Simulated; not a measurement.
PBE exchange is replaced step by step with exact exchange (0 % is PBE, 25 % PBE0; no dispersion term), basis def2-SVPD. System: C₂H₃CuF₃N⁻ (relaxed from a model of [CuF3(NCMe)]-, whose bonding it doesn't keep). Charge -1, multiplicity 2. Geometry: PBE-D4/def2-SVPD.

Geometry of the doublet:

```xyz
10

Cu   -1.006   -0.640    1.847
F    -1.126   -1.946    0.535
F    -2.017   -1.086    3.327
F    -0.169    0.999    2.077
N     2.395    0.599   -2.631
C     1.482    0.514   -1.902
C     0.348    0.410   -0.999
H    -0.532    0.923   -1.433
H     0.560    0.876   -0.012
H     0.065   -0.649   -0.810
```

In the doublet geometry the species has come apart into loosely held pieces. No other spin state of charge -1 was run.

HOMO and LUMO are taken over both spins.

| exact exchange (%) | HOMO (eV) | LUMO (eV) | gap (eV) | ⟨S²⟩ |
| --- | --- | --- | --- | --- |
| 0 | -2.06 | -1.31 | 0.76 | 0.751 |
| 10 | -3.10 | -0.74 | 2.36 | 0.752 |
| 15 | -3.60 | -0.41 | 3.19 | 0.752 |
| 25 | -4.56 | 0.36 | 4.92 | 0.753 |
| 40 | -5.87 | 1.80 | 7.67 | 0.753 |

Run times: 5 timed runs behind this (inputs of 10 atoms) took 3.6 to 17 s of wall time each (median 14 s), on 4 threads of Arm Neoverse V2. Of these: PBE-D4/def2-SVPD single point, 3.6 s. The hosts were shared, and the program was a development build.
